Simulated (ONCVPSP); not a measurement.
# Pseudopotential generation for Fr (Z = 87): ONCV, LDA (Perdew-Wang 92), scalar-relativistic.

ONCVPSP 4.0.1 was run on this input:

```
# ATOM AND REFERENCE CONFIGURATION
# atsym  z   nc   nv     iexc    psfile
  Fr 87.00   13    4  -001012      upf
#
#   n    l    f
    1    0    2.00
    2    0    2.00
    2    1    6.00
    3    0    2.00
    3    1    6.00
    3    2   10.00
    4    0    2.00
    4    1    6.00
    4    2   10.00
    4    3   14.00
    5    0    2.00
    5    1    6.00
    5    2   10.00
    6    0    2.00
    6    1    6.00
    6    2    0.50
    7    0    0.50
#
# PSEUDOPOTENTIAL AND OPTIMIZATION
# lmax
    2
#
#   l,   rc,      ep,       ncon, nbas, qcut
    0    3.40    0.00    3    7    4.50
    1    0.90    0.00    4    8    7.80
    2    4.00    0.00    4    8    2.80
#
# LOCAL POTENTIAL
# lloc, lpopt,  rc(5),   dvloc0
    4    5    0.65    2.00
#
# VANDERBILT-KLEINMAN-BYLANDER PROJECTORs
# l, nproj, debl
    0    2    0.90
    1    1    3.60
    2    3    3.80
#
# MODEL CORE CHARGE
# icmod, fcfact, rcfact
    2    0.15    0.85
#
# LOG DERIVATIVE ANALYSIS
# epsh1, epsh2, depsh
   -3.00    5.00    0.02
#
# OUTPUT GRID
# rlmax, drl
    6.00    0.01
#
# TEST CONFIGURATIONS
# ncnf
    4
# nvcnf
#   n    l    f
    4
    6    0    2.00
    6    1    6.00
    6    2    0.00
    7    0    1.00
#
    4
    6    0    2.00
    6    1    6.00
    6    2    0.00
    7    0    0.00
#
    4
    6    0    2.00
    6    1    6.00
    6    2    0.00
    7    0    0.50
#
    4
    6    0    2.00
    6    1    6.00
    6    2    1.00
    7    0    0.00
#
```

Command:

```bash
oncvpsp.x < Fr.dat > Fr.out
```

The program printed (shortened: citation, most of the input echo, consistency checks and plot data are left out):

```
[... start of the log left out ...]
    Energy error per electron        Cutoff
         Ha          eV             Ha
         0.01000     0.27211        8.40
         0.00100     0.02721       16.12
         0.00010     0.00272       20.91
         0.00001     0.00027       32.87

Calculating optimized projector #   3

 for l=   2

    Fraction of norm inside rc  0.131054
    Optimizing pswf for qcut=   2.80 a_B^-1,  ecut=   3.93 Ha
    Residual kinetic energy error=  1.39D+00 Ha

    Energy error per electron        Cutoff
         Ha          eV             Ha
         0.01000     0.27211       12.86
         0.00100     0.02721       17.43
         0.00010     0.00272       23.55
         0.00001     0.00027       36.74

Construct Vanderbilt / Kleinmman-Bylander projectors

B matrix Hermiticity error, ll=   0
   1   2    5.5320E-05

  Orthonormal projector coefficients  2.3412E+01  6.1408E-01

B matrix Hermiticity error, ll=   2
   1   2    7.4303E-05
   1   3   -7.3531E-05
   2   3    1.0326E-04

  Orthonormal projector coefficients  8.4878E+00  2.7967E+00  1.6485E-01
oncvpsp: lschvkbb ERROR   2   1 100
```

The run stopped because the bound-state solver with the separable projectors failed.

The run took about 4.3 s on one core of a shared server CPU.
